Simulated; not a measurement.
Coupled-cluster run, `[CH3][Al]([GaH2])[BH]Cl`.

```yaml
crystal:
  periodic: [false, false, false]
  atoms:
    - {symbol: C, position_ang: [-1.612947, 0.315655, 1.072649]}
    - {symbol: Al, position_ang: [-0.046321, 0.052745, -0.084803]}
    - {symbol: Ga, position_ang: [2.315221, 0.494369, 0.686675]}
    - {symbol: B, position_ang: [-0.325168, -0.698306, -2.057945]}
    - {symbol: Cl, position_ang: [-0.273594, -2.445785, -2.263545]}
    - {symbol: H, position_ang: [-1.365049, 0.593180, 2.098559]}
    - {symbol: H, position_ang: [-2.217094, -0.597181, 1.101483]}
    - {symbol: H, position_ang: [-2.254443, 1.100658, 0.656809]}
    - {symbol: H, position_ang: [3.223078, -0.607844, 1.368228]}
    - {symbol: H, position_ang: [3.032546, 1.894169, 0.507636]}
    - {symbol: H, position_ang: [-0.476220, -0.101660, -3.085756]}
basis:
  gaussian: {orbitals: def2-SVP}
correlation: {method: ccsd_t}
```

```sh
$ dft run in.yaml --threads 4 --pin off --events-out ev --progress --plain --max-ram 10444MiB
```

Output of the program, abridged:

```
Functional definition: HF
1244 factors; integrals over basis functions are off by at most 1.4e-3 eV
mean field evaluation 1: about -73201.2517 eV, gradient 2.7e1 eV
mean field evaluation 2: about -73201.2981 eV, gradient 2.7e1 eV
mean field evaluation 4: about -73203.8930 eV, gradient 3.0e0 eV
mean field evaluation 8: about -73203.9390 eV, gradient 2.3e-1 eV
mean field -73203.93933373 eV, -2690.1951511022 hartree, gradient 1.4e-6 eV, S^2 0.000000; 0 other end points of the search recorded, 0 dependent functions left out
21 core orbitals not correlated: weight in the atoms' cores, before any rotation towards them, 1.000 or more for the frozen orbitals, at most 0.000 for the correlated occupied ones
reference -73203.93933373 eV, -2690.1951511022 hartree; 18, 18 occupied and 87, 87 virtual orbitals, 1244 factors
second order -17.15335872 eV of doubles, -0.00000000 eV of singles
cycle   1  -17.87601756 eV  change   -7.2e-1 eV  update   1.1e-1
cycle   2  -18.50465726 eV  change   -6.3e-1 eV  update   3.7e-2
cycle   3  -18.61345648 eV  change   -1.1e-1 eV  update   1.9e-2
cycle   4  -18.60608709 eV  change    7.4e-3 eV  update   5.7e-3
cycle   5  -18.60498639 eV  change    1.1e-3 eV  update   2.2e-3
cycle   6  -18.60454360 eV  change    4.4e-4 eV  update   8.6e-4
cycle   7  -18.60429911 eV  change    2.4e-4 eV  update   3.2e-4
cycle   8  -18.60435673 eV  change   -5.8e-5 eV  update   1.3e-4
cycle   9  -18.60439479 eV  change   -3.8e-5 eV  update   5.6e-5
cycle  10  -18.60436476 eV  change    3.0e-5 eV  update   2.5e-5
perturbative correction -0.56141546 eV, -0.0206316377 hartree
Total energy: -73223.10511395 eV, -2690.8994805345 hartree
```

Run time 11 s (4 threads of an Arm Neoverse V1 on a shared host); peak host memory 0.66 GiB.

The correlation energy is -19.166 eV, 2.9 % of it from (T); the T1 diagnostic reads 0.0134.
